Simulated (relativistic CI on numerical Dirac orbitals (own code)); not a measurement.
# Ra XVI: computed level list

Method of calculation: Dirac-Coulomb-Breit CI, orbitals from a KLI potential per configuration, a model potential for QED, unscaled Slater integrals (own radial code, finite nucleus).

Configuration list (outside the closed core [Kr] 4d10 4f14): 5s2.5p6.5d5, 5s2.5p6.5d4.5f, 5s2.5p5.5d6, 5s2.5p6.5d4.6s, 5s2.5p6.5d4.6p, 5s2.5p6.5d4.5g, 5s.5p6.5d6, 5s2.5p5.5d5.5f, 5s2.5p6.5d3.5f.6s, 5s2.5p6.5d3.6s.6p, 5s2.5p6.5d4.6d, 5s2.5p5.5d5.5g, 5s.5p6.5d5.5f, 5s2.5p6.5d4.7s, 5s2.5p6.5d3.6s2, 5s2.5p6.5d2.5f.6s2, 5s2.5p6.5d2.6s2.6p, 5s2.5p6.5d2.5g.6s2, 5s2.5p6.5d3.6p2, 5s2.5p6.5d2.5f.6p2, 5s2.5p6.5d2.6s.6p2, 5s2.5p6.5d2.6p3, 5s2.5p6.5d2.5g.6p2, 5p6.5d7, 5p5.5d8. Double excitations out of closed p, d and f shells are left out; levels of such configurations are missing from the list, as are those of other unlisted configurations, and high levels can miss mixing partners. These lack a partner that the ground configuration has and come out too high: 5s2.5p5.5d5.5f, 5s2.5p5.5d5.5g.

The lowest level is 5s2.5p6.5d5 6S_5/2, with 31 % of that term; Hund's rules for 5s2.5p6.5d5 give 6S with J = 5/2, in agreement.

| No. | Configuration | Term | J | E (cm⁻¹) | % | Lifetime (s) | jj configuration (%) |
| --- | --- | --- | --- | --- | --- | --- | --- |
| 1 | 5s2.5p6.5d5 | 6S | 5/2 | 0 | 31 |  | 5d5/2 (77) |
| 2 | 5s2.5p6.5d5 | 6S | 5/2 | 35261 | 35 | 6.00e-04 | 5d3/2^3 5d5/2^2 (68) |
| 3 | 5s2.5p6.5d5 | 4G | 7/2 | 55347 | 41 | 9.92e-04 | 5d3/2^3 5d5/2^2 (96) |
| 4 | 5s2.5p6.5d5 | 4D | 3/2 | 58246 | 44 | 3.18e-04 | 5d3/2^3 5d5/2^2 (95) |
| 5 | 5s2.5p6.5d5 | 4G | 11/2 | 58455 | 44 |  | 5d3/2^3 5d5/2^2 (94) |
| 6 | 5s2.5p6.5d5 | 4G | 9/2 | 64603 | 45 | 6.38e-02 | 5d3/2^3 5d5/2^2 (87) |
| 7 | 5s2.5p6.5d5 | 4D | 5/2 | 68061 | 37 | 1.39e-03 | 5d3/2^3 5d5/2^2 (75) |
| 8 | 5s2.5p6.5d5 | 4P | 1/2 | 72324 | 50 | 1.04e-02 | 5d3/2^3 5d5/2^2 (78) |
| 9 | 5s2.5p6.5d5 | 2F | 7/2 | 78557 | 35 | 5.84e-03 | 5d3/2^3 5d5/2^2 (90) |
| 10 | 5s2.5p6.5d5 | 2D | 5/2 | 92086 | 36 | 1.93e-04 | 5d3/2^2 5d5/2^3 (68) |
| 11 | 5s2.5p6.5d5 | 2D | 3/2 | 99799 | 51 | 1.08e-03 | 5d3/2^3 5d5/2^2 (66) |
| 12 | 5s2.5p6.5d5 | 4D | 7/2 | 100881 | 50 | 4.15e-04 | 5d3/2^2 5d5/2^3 (93) |
| 13 | 5s2.5p6.5d5 | 2I | 11/2 | 102356 | 54 | 5.84e-04 | 5d3/2^2 5d5/2^3 (95) |
| 14 | 5s2.5p6.5d5 | 4G | 9/2 | 106705 | 47 | 5.97e-04 | 5d3/2^2 5d5/2^3 (87) |
| 15 | 5s2.5p6.5d5 | 4D | 1/2 | 110371 | 71 | 3.22e-04 | 5d3/2^2 5d5/2^3 (92) |
| 16 | 5s2.5p6.5d5 | 2I | 13/2 | 111424 | 99 | 2.69e-03 | 5d3/2^2 5d5/2^3 (99) |
| 17 | 5s2.5p6.5d5 | 4P | 3/2 | 115948 | 53 | 1.57e-04 | 5d3/2^2 5d5/2^3 (92) |
| 18 | 5s2.5p6.5d5 | 2F | 5/2 | 117133 | 42 | 3.15e-04 | 5d3/2^2 5d5/2^3 (90) |
| 19 | 5s2.5p6.5d5 | 2H | 9/2 | 127985 | 51 | 2.15e-04 | 5d3/2^2 5d5/2^3 (99) |
| 20 | 5s2.5p6.5d5 | 2G | 7/2 | 129638 | 60 | 9.06e-04 | 5d3/2^2 5d5/2^3 (97) |
| 21 | 5s2.5p6.5d5 | 4F | 5/2 | 133713 | 59 | 2.33e-04 | 5d3/2^2 5d5/2^3 (93) |
| 22 | 5s2.5p6.5d5 | 2D | 3/2 | 137506 | 86 | 5.60e-04 | 5d3/2^2 5d5/2^3 (67) |
| 23 | 5s2.5p6.5d5 | 2S | 1/2 | 144565 | 43 | 2.48e-04 | 5d3/2^2 5d5/2^3 (64) |
| 24 | 5s2.5p6.5d5 | 2F | 7/2 | 144790 | 43 | 3.46e-04 | 5d3/2^2 5d5/2^3 (87) |
| 25 | 5s2.5p6.5d5 | 2G | 9/2 | 156276 | 66 | 5.67e-04 | 5d3/2^2 5d5/2^3 (84) |
| 26 | 5s2.5p6.5d5 | 4P | 5/2 | 156281 | 36 | 9.31e-05 | 5d3/2 5d5/2^4 (86) |
| 27 | 5s2.5p6.5d5 | 4F | 7/2 | 170003 | 33 | 1.38e-04 | 5d3/2 5d5/2^4 (96) |
| 28 | 5s2.5p6.5d5 | 2H | 11/2 | 173618 | 61 | 1.56e-04 | 5d3/2 5d5/2^4 (97) |
| 29 | 5s2.5p6.5d5 | 2D | 3/2 | 176968 | 51 | 1.20e-04 | 5d3/2 5d5/2^4 (79) |
| 30 | 5s2.5p6.5d5 | 2D | 5/2 | 183005 | 65 | 1.83e-04 | 5d3/2^2 5d5/2^3 (52) |
| 31 | 5s2.5p6.5d5 | 2P | 3/2 | 184766 | 76 | 2.96e-04 | 5d3/2^2 5d5/2^3 (79) |
| 32 | 5s2.5p6.5d5 | 2G | 9/2 | 187081 | 70 | 2.05e-04 | 5d3/2 5d5/2^4 (82) |
| 33 | 5s2.5p6.5d5 | 2D | 5/2 | 194590 | 65 | 1.80e-04 | 5d3/2 5d5/2^4 (50) |
| 34 | 5s2.5p6.5d5 | 2G | 7/2 | 198438 | 64 | 1.91e-04 | 5d3/2 5d5/2^4 (90) |
| 35 | 5s2.5p6.5d5 | 2P | 1/2 | 215868 | 69 | 1.70e-04 | 5d3/2 5d5/2^4 (76) |
| 36 | 5s2.5p6.5d5 | 2D | 3/2 | 242162 | 77 | 1.06e-04 | 5d3/2 5d5/2^4 (88) |
| 37 | 5s2.5p6.5d5 | 2D | 5/2 | 246355 | 61 | 6.67e-05 | 5d5/2^5 (75) |
| 38 | 5d4(3P).6s | 4P | 1/2 | 602197 | 43 | 3.25e-07 | 5d3/2^4 6s (90) |
| 39 | 5d4(5D).6s | 6D | 3/2 | 637864 | 65 | 4.29e-07 | 5d3/2^3 5d5/2 6s (92) |
| 40 | 5d4(5D).6s | 4D | 1/2 | 650893 | 40 | 1.66e-07 | 5d3/2^3 5d5/2 6s (89) |
| 41 | 5d4(5D).6s | 6D | 5/2 | 655858 | 65 | 4.29e-07 | 5d3/2^3 5d5/2 6s (67) |
| 42 | 5d4(3F).6s | 4F | 9/2 | 662529 | 34 | 2.92e-07 | 5d3/2^3 5d5/2 6s (89) |
| 43 | 5d4(5D).6s | 6D | 7/2 | 662550 | 37 | 3.78e-07 | 5d3/2^3 5d5/2 6s (79) |
| 44 | 5d4(5D).6s | 4D | 3/2 | 670375 | 51 | 1.75e-07 | 5d3/2^3 5d5/2 6s (84) |
| 45 | 5d4(3H).6s | 4H | 7/2 | 671342 | 25 | 2.14e-07 | 5d3/2^3 5d5/2 6s (87) |

Energies count from the lowest computed level; lifetimes are radiative, by E1, M1, E2, M2, E3 decay to levels of this space only; some are left blank where a channel outside the calculation adds to the decay or the decay crosses a small, uncertain gap. Percentages are summed over parent terms; the parents shown are those of the largest component, closed shells are left out there. Filled j subshells are mostly left out of the jj labels.

The mean weight of the leading LS term, summed over parents, in these 45 levels is 52 %, and that of the leading jj configuration (from the same eigenvectors) 84 %, so jj coupling describes them better and the LS labels are nominal.

At this charge energies of transitions that change n are usually good to better than 1 %, and those within a shell (Δn = 0) to a few per cent. Terms inside the open d or f shell come out 10 to 20 % too wide with unscaled integrals. Levels and lines within the n = 5 or 6 shells can be off by up to 10 % or somewhat more, and those that change n by about 2 %, since core polarisation is missing.

LS names give the leading component of a level, which can be under half, so a name can repeat, a term be missing and a line seem to break the LS rules.

The run behind this took 20 s of wall time on one thread of Arm Neoverse V1. The host was shared with other jobs, which can slow a run.
